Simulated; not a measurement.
Reactions of `[CH3][Ge][O][SiH3]`.

Gas-phase electronic energies from the program, PBE0-D4/def2-TZVP geometries. CBS: MP2 limit from def2 TZ/QZ plus the TZ coupled-cluster correction, frozen cores. DFT in def2-TZVPP. For Ge, Mg, Se outer-core shells are correlated without core-valence functions, which leaves a few kJ/mol of doubt a bond. Scalar relativity is left out up to krypton. Each species was taken in one conformer, which may not be the lowest.

| reaction | CCSD(T)/CBS(def2) (kcal/mol) |
| --- | --- |
| `[CH3][Ge][O][SiH3]` + `OC(O)(F)Cl` → `[CH3][Ge][Cl]` + `OC(O)(F)O[SiH3]` | -16.6 |
| `[CH3][Ge][O][SiH3]` + `[GeH3][SeH]` → `C[Se][GeH3]` + `[SiH3][O][GeH]` | ? |
| `[CH3][Ge][O][SiH3]` + `OB(O)[SiH3]` → `OB([SiH3])O[SiH3]` + `[CH3][Ge][OH]` | -0.3 |
| `[CH3][Ge][O][SiH3]` + `O[SiH2][SiH2]O` → `[CH3][Ge][OH]` + `O[SiH2][SiH2]O[SiH3]` | -0.9 |
| `[CH3][Ge][O][SiH3]` + `[OH][Mg][Cl]` → `[SiH3][O][Mg][Cl]` + `[CH3][Ge][OH]` | -5.4 |

Fill in the missing values. (Estimate.)

Computed: `[CH3][Ge][O][SiH3]` + `[GeH3][SeH]` → `C[Se][GeH3]` + `[SiH3][O][GeH]`: +13.0 kcal/mol.

Largest T1 diagnostic: 0.014, for `[SiH3][O][GeH]`.

Wall-clock times of runs on species here (4 to 13 atoms): PBE0-D4/def2-TZVPP single point (14 runs), 0.65 to 6.5 s each; PBE0-D4/def2-TZVP vibrational analysis (12 runs), 8.5 s to 7.9 min each. They ran on 2 to 4 threads of various Arm Neoverse and Intel Xeon processors (where recorded). Some hosts were shared with other jobs. The program was a development build.
